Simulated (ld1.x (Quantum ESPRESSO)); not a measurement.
**Scattering properties, TM potential for Ni**

- Element: nickel (Ni)
- Generator: ld1.x (Quantum ESPRESSO) 7.5
- Type: norm-conserving Troullier–Martins (Kleinman–Bylander form)
- Functional: PBE
- Relativity: scalar-relativistic
- Frozen core: [Ar]
- Valence charge: 10
- Reference configuration: 3d8 4s2 4p0
- Partial waves: 4p (bound, empty): rc 3.45 bohr; 3d (bound): rc 1.50 bohr; 4s (bound): rc 1.55 bohr
- Local potential: the s channel
- Core correction: a·sin(br)/r model core inside 1.15 bohr

The phase is arctan(r·u′/u) with u = r·R(r), unwrapped; energies in Ry, scanned from -3 to 5 Ry. A pole is an energy at which the radial function vanishes at the test radius. The pseudo phase is shifted by a multiple of π to meet the all-electron one at the reference energy, and phase errors are pseudo minus all-electron; the curves can meet again beyond the range given. Levels narrower than the energy grid can be missing from the lists of poles.

**Question.** For each channel, where are the poles, and over which energies does the pseudopotential scatter like the atom?

**Answer.**

| channel | radius (bohr) | reference energy (Ry) | poles, all-electron | poles, pseudo | unbroken range about the reference energy with phases within 0.05 rad | phase error 1 Ry above the reference energy (rad) |
| --- | --- | --- | --- | --- | --- | --- |
| s | 3.76 | -0.41 | -0.09, 3.13 | -0.10, 2.65 | below 0.9 | -0.010 |
| p | 3.76 | -0.09 | 0.54, 3.86 | 0.54, 4.08 | below 1.9 | -0.001 |
| d | 3.76 | -0.65 | -0.64, 1.68 | -0.64, 1.84 | below 0.4 | +0.040 |

Note: ghost state, extra bound levels that the all-electron valence spectrum of the same l lacks: p at -1035.7 eV. A true bound ghost makes a file unfit for plane-wave use.

Phases in the p channel:

```csv
E (Ry),all-electron,pseudo
-3.00,1.411,1.411
-2.52,1.395,1.395
-2.04,1.373,1.373
-1.56,1.339,1.339
-1.08,1.279,1.279
-0.60,1.122,1.122
-0.12,-0.123,-0.123
0.36,-1.473,-1.474
0.84,-1.676,-1.677
1.32,-1.853,-1.853
1.80,-2.460,-2.431
2.28,-4.209,-4.167
2.76,-4.536,-4.517
3.24,-4.640,-4.624
3.72,-4.699,-4.681
4.20,-4.744,-4.721
4.68,-4.791,-4.756
```

Time and hardware: the run behind this took 1.6 s (wall time) on one thread (processor not recorded).
